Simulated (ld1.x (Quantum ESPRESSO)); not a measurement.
# How hard is this californium (Cf) RRKJ potential?

```
Element                 : Cf
Generator               : ld1.x (Quantum ESPRESSO) 7.5
Type                    : norm-conserving RRKJ (Kleinman–Bylander form)
Functional              : PBE
Relativity              : scalar-relativistic
Frozen core             : [Xe] 4f14 5d10
Valence charge          : 20
Reference configuration : 5f10 6s2 6p6 6d0 7s1 7p0 (charge +1)
Partial waves           : 6p (bound): rc 2.20 bohr; 6d (bound, empty): rc 2.90 bohr; 5f (bound): rc 1.50 bohr; 6s (bound): rc 1.65 bohr
Local potential         : the s channel
Core correction         : none
```

Occupied shells without a wave of their own: 7s. They enter only through the test configuration that unscreens the potential.

The pseudo-atom Hamiltonian at the reference potential is diagonalised in spherical Bessel functions j_l(qr) that vanish at 20 bohr, with q² up to the cutoff. All-electron valence levels (Ry): 6p -2.2637, 7p -0.3763, 6d -0.4734, 5f -0.7855, 6s -4.6281, 7s -0.6874.

Problem. How do the lowest levels (Ry) of each channel move with the cutoff, and are there ghosts?

Solution.

| cutoff (Ry) | p #1 | p #2 | d #1 | f #1 | s #1 | s #2 | Σ f·Δε (mRy) |
| --- | --- | --- | --- | --- | --- | --- | --- |
| 8 | -2.2141 | -0.3713 | -0.4615 | -0.0745 | -4.0762 | -0.6422 | 8576.5 |
| 15 | -2.2422 | -0.3769 | -0.4734 | -0.0751 | -4.4044 | -0.6702 | 7717.3 |
| 25 | -2.2622 | -0.3785 | -0.4734 | -0.0759 | -4.5906 | -0.7008 | 7186.3 |
| 40 | -2.2636 | -0.3789 | -0.4734 | -0.0800 | -4.6054 | -0.7036 | 7104.1 |
| 60 | -2.2637 | -0.3789 | -0.4734 | -0.5500 | -4.6261 | -0.7059 | 2360.2 |
| 90 | -2.2637 | -0.3789 | -0.4734 | -0.7839 | -4.6274 | -0.7061 | 18.3 |
| 120 | -2.2637 | -0.3789 | -0.4734 | -0.7854 | -4.6280 | -0.7062 | 2.1 |
| 180 | -2.2637 | -0.3789 | -0.4734 | -0.7855 | -4.6281 | -0.7062 | 0.2 |
| 400 | -2.2637 | -0.3789 | -0.4734 | -0.7856 | -4.6281 | -0.7062 | 0.0 |

Result: no extra level below or beside the all-electron valence levels (p, d, f, s tested); 10 mRy is reached at 100 Ry and 1 mRy at 140 Ry.

Its largest configuration-test error is -486 meV.

Run time: the run behind this took 2.6 s of wall time on one thread (processor not recorded).
